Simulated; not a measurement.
Results of a calculation; reference values are marked as such.
All-electron atom: Mo3+ in [Kr] 4d3.

Level of theory: scalar-relativistic Kohn-Sham, BLYP, spin-polarised, spherical densities, point nucleus; open shells are filled with parallel spins first (spin-orbit coupling, left out, can overturn this in heavy ions) (a radial shooting solver on a logarithmic mesh with Libxc functionals).

Energy parts (eV):
| part | energy |
|---|---|
| total | -110135.754 |
| kinetic | 113568.113 |
| electron-nucleus | -264158.006 |
| Hartree | 43804.576 |
| exchange-correlation | -3350.437 |

Orbitals (lengths in bohr, moments of r in powers of bohr; r(max) is where P^2 peaks):
orbital  occ.  eigenvalue (eV)   r(max)
1s down     1        -19859.01  0.02287
1s up       1        -19859.00  0.02287
2s up       1        -2833.065   0.1296
2s down     1        -2832.670   0.1296
2p up       3        -2536.427   0.1036
2p down     3        -2536.132   0.1035
3s up       1        -508.9268   0.3836
3s down     1        -508.7125   0.3836
3p up       3        -411.7817   0.3770
3p down     3        -411.5412   0.3771
3d up       5        -253.7123   0.3222
3d down     5        -253.3429   0.3224
4s up       1         -96.9549   0.9869
4s down     1         -94.8796   0.9827
4p up       3         -70.7255    1.066
4p down     3         -68.4913    1.061
4d up       3         -33.6920    1.312
4d down     0         -31.4886    1.310

The highest occupied level is 4d up at -33.692 eV. Summed over all electrons, <r^2> = 25.83 bohr^2, which gives a Langevin (diamagnetic) susceptibility term of -20.5 x 10^-6 cm^3/mol.

The run behind this took 0.18 s (wall time) on one thread (processor not recorded).
